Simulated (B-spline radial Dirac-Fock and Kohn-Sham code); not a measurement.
**X-ray lines that fill the 1s vacancy in U**

System: atomic uranium, [Rn] 5f4 7s2 (an excited configuration).

Level of theory: a relativistic independent-particle model: LDA orbitals of the hole state, radiative multipoles to third order, Auger rates from the Coulomb interaction with a continuum orbital, Dirac-Fock energies; an atomic code on a B-spline grid.

```tsv
line	multipole	energy (eV)	rate (s⁻¹)	share (%)
K-L1	M1	93828.2	1.58e+14	0.115
Kα2	E1	94643.7	4.12e+16	29.9
Kα1	E1	98425.6	6.61e+16	47.9
K-M1	M1	110035.4	5.08e+13	0.0368
Kβ3	E1	110403.7	7.51e+15	5.44
Kβ1	E1	111282.7	1.48e+16	10.7
Kβ5''	E2	111862.7	2.67e+14	0.193
Kβ5'	E2	112038.7	3.05e+14	0.221
Kβ2''	E1	114310.2	1.88e+15	1.36
Kβ2'	E1	114541.3	3.83e+15	2.78
K-N4	E2	114807.4	7.83e+13	0.0568
K-N5	E2	114849.9	8.97e+13	0.0650
K-O2	E1	115331.6	4.51e+14	0.327
K-O3	E1	115385.4	9.16e+14	0.664
K-P2	E1	115562.1	7.75e+13	0.0562
K-P3	E1	115570.9	1.45e+14	0.105
```

The listed lines hold 100.0 % of the radiative rate. The radiative width is 90.8 eV in the length form and 92.9 eV in the velocity form; the two differ because the transition energies are not eigenvalue differences of the potential that gave the orbitals. Kα2/Kα1 is 0.624 and Kβ/Kα is 0.284.

Values without a named source are computed, but for edge energies of neutral atoms, which are taken from tables.
